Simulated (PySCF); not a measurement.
Zero-point energy (kcal/mol) of eight silicon and germanium compounds: PBE-D3(BJ) beside PBE0-D3(BJ), computed with PySCF for isolated molecules in the bases named; differences from unrounded values. The eight are the first of their class met in an unordered collection, after screening for sound electronic states; none was chosen by its value. Each level has its own optimised geometry.

```
molecule                                                      basis  PBE0-D3(BJ)  PBE-D3(BJ)  difference
---------------------------------------------------------  --------  -----------  ----------  ----------
BGeH₆NO₂, SMILES [NH]([GeH3])B(O)O                         def2-SVP        46.91       45.11       -1.80
C2H10OSi3, SMILES O[C@@H]1C[Si@H]([SiH3])[SiH2]1           def2-SVP        69.59       67.07       -2.52
C2H4N2OSi, SMILES N#C/N=C/O[SiH3]                          def2-SVP        38.21       36.68       -1.54
CH5FO2Si2, SMILES O=C(O)[Si@@H](F)[SiH3]                   def2-SVP        38.52       36.95       -1.57
Ge(F)3(OH) (F3GeHO), SMILES [OH][Ge]([F])([F])[F]          def2-SVP        13.15       12.56       -0.59
propoxy(silyl)silane (C₃H₁₂OSi₂), SMILES CCCO[SiH2][SiH3]  def2-SVP        88.67       85.71       -2.96
CH8FNSi2, SMILES N[SiH2]C[SiH2]F                           def2-SVP        56.85       55.07       -1.77
H7NO2Si2, SMILES O([SiH3])[Si@@H](O)N                      def2-SVP        50.21       48.48       -1.73
```

PBE-D3(BJ) lies below PBE0-D3(BJ) in 8 and above it in 0 of the eight; the mean signed difference is -1.81 and the largest -2.96 kcal/mol.
